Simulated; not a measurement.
Cl3Sc, charge -1, doublet, at a GFN2-xTB geometry (such geometries of metal compounds can be far from the true shape) (the multiplicity is a formal guess) (a gas-phase anion, which may not be bound at this level).

The program was given this input:
Input:
```yaml
crystal:
  periodic: [false, false, false]
  atoms:
    - {symbol: Sc, position_ang: [0.00000000, -0.00000000, -0.00000000]}
    - {symbol: Cl, position_ang: [2.16983571, -0.37313956, -0.64126230]}
    - {symbol: Cl, position_ang: [-0.79617694, -0.92213948, 1.94278113]}
    - {symbol: Cl, position_ang: [-1.37365877, 1.29527904, -1.30151883]}
basis:
  gaussian:
    orbitals: pcseg-2
hamiltonian:
  xc: {name: SVWN5}
total_charge: -1
magnetization: {spin_polarized: true, initial_magnetization: 1}
```

Problem. What does this run give for the total energy, <S^2>, number of basis functions?

Solution. 
| Item | Result |
|---|---|
| total energy | -2135.3555 Eh |
| <S^2> | 0.752 |
| number of basis functions | 158 |

A gas-phase anion may not be bound at this level; its values then depend on the basis.
